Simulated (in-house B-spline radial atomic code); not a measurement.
# Binding energies in Bh III (Bh2+)

NIST's tabulated ground configuration is [Rn] 5f14 6d4 7s1; each binding energy is the energy of the ion with one electron taken from that subshell, relaxed, less that of the parent. Level of theory: Dirac-Hartree-Fock, average of configuration, Fermi nucleus of rms radius 5.97332 fm; calculated with a B-spline radial code for spherical atoms. Energies include first-order Breit, QED and recoil terms.

```tsv
subshell	X-ray name	binding energy (eV)	-ε (eV)	relaxation (eV)
2p1/2	L2	32759.2	33042.2	81.8
2p3/2	L3	24476.5	24645.3	71.5
3p1/2	M2	8550.4	8639.9	46.0
3p3/2	M3	6554.8	6615.6	40.3
4p1/2	N2	2333.9	2368.1	23.1
4p3/2	N3	1771.9	1796.5	20.1
4f5/2	N6	851.9	873.5	21.4
4f7/2	N7	825.2	845.8	21.0
5p1/2	O2	557.6	570.6	10.3
5p3/2	O3	405.8	415.2	8.5
6p1/2	P2	92.78	95.97	2.70
5f5/2	-	63.97	69.30	5.54
6p3/2	P3	63.75	65.60	1.75
5f7/2	-	59.98	64.99	5.31
6d	-	25.47	26.23	0.78
7s	-	25.18	25.54	0.27
```

Relaxation = -ε minus the binding energy without Breit, QED and recoil terms.

(1) What does it cost to remove both a 4f7/2 and a 5p3/2 electron?

(2) What does it cost to remove both a 2p1/2 and a 3p3/2 electron?

(3) What does it cost to remove both a 3p3/2 and a 7s electron?

Results:

(1) 1258.2 eV, which is 27.17 eV more than the two single binding energies together.

(2) 39476 eV, which is 161.5 eV more than the two single binding energies together.

(3) 6590.5 eV, which is 10.46 eV more than the two single binding energies together.

Cost: 42 timed runs behind this needed 1.5 to 2.6 s of wall time each (median 1.7 s), on one thread (processor not recorded).
